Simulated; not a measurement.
Reactions of `[CH3][SbH][CH2]S`.

Calculated with an electronic-structure code (gas phase, PBE0-D4/def2-TZVP geometries, no zero-point term in ΔE). CCSD(T)/CBS is the MP2 limit (def2-TZVPP, def2-QZVPP) plus CCSD(T) − MP2 in def2-TZVPP, frozen cores. This one scheme is used for every species, atoms too. DFT in def2-TZVPP. Open shells (•) are unrestricted, without spin–orbit coupling. Spin–orbit coupling would lower the free atoms: a little for C, S. Elements past krypton have def2 core potentials. For Sb outer-core shells are correlated without core-valence functions, so the limit isn't a true one: a few kJ/mol of doubt a bond, and 10 to 20 or more in all where bonds break to atoms. One conformer a species, not always the lowest.

| reaction | CCSD(T)/CBS(def2) (kJ/mol) |
| --- | --- |
| `[CH3][SbH][CH2]S` + `CCCCC(C)C` → `CCCCCC(C)C` + `S[CH2][SbH2]` | 31 |
| `[CH3][SbH][CH2]S` + `CC(=O)F` → `[CH3][SbH][C](C)=O` + `FCS` | 84 |
| `[CH3][SbH][CH2]S` + `OBF` → `FBOCS` + `[CH3][SbH2]` | 73 |
| `[CH3][SbH][CH2]S` → `[CH2]` (triplet) + `S[CH2][SbH2]` | ? |
| `[CH3][SbH][CH2]S` + H–F → `FCS` + `[CH3][SbH2]` | 74 |
| `[CH3][SbH][CH2]S` + BH₃ → `[BH2][SbH][CH3]` + CH₃SH | -29 |
| `[CH3][SbH][CH2]S` → 2 C• + 7 H• + S• + Sb• | ? |
| `[CH3][SbH][CH2]S` → `C[CH](S)[SbH2]` | 25 |
| `[CH3][SbH][CH2]S` → `[CH2]` (triplet) + `[CH3][SbH][SH]` | ? |
| `[CH3][SbH][CH2]S` → `[CH2][SbH][CH3]`• + `[SH]`• | 331 |

Fill in the missing values. (Estimate.)

Computed: `[CH3][SbH][CH2]S` → `[CH2]` (triplet) + `S[CH2][SbH2]`: +466.0 kJ/mol; `[CH3][SbH][CH2]S` → 2 C• + 7 H• + S• + Sb•: +3575.1 kJ/mol; `[CH3][SbH][CH2]S` → `[CH2]` (triplet) + `[CH3][SbH][SH]`: +354.8 kJ/mol.

Largest T1 diagnostic: 0.015, for `[CH3][SbH][C](C)=O`.

Wall times of runs on species here (2 to 26 atoms): PBE0-D4/def2-TZVPP single point (19 runs), 0.15 to 8 s each on 2 to 6 threads, plus one NVIDIA H100 GPU for 2 of the runs; PBE0-D4/def2-TZVP vibrational analysis (14 runs), 1.2 s to 5.4 min each on 2 to 4 threads. They ran on various AMD EPYC, Arm Neoverse and Intel Xeon processors (where recorded). Some hosts and some GPUs were shared, so the times are rough. The program was a development build.
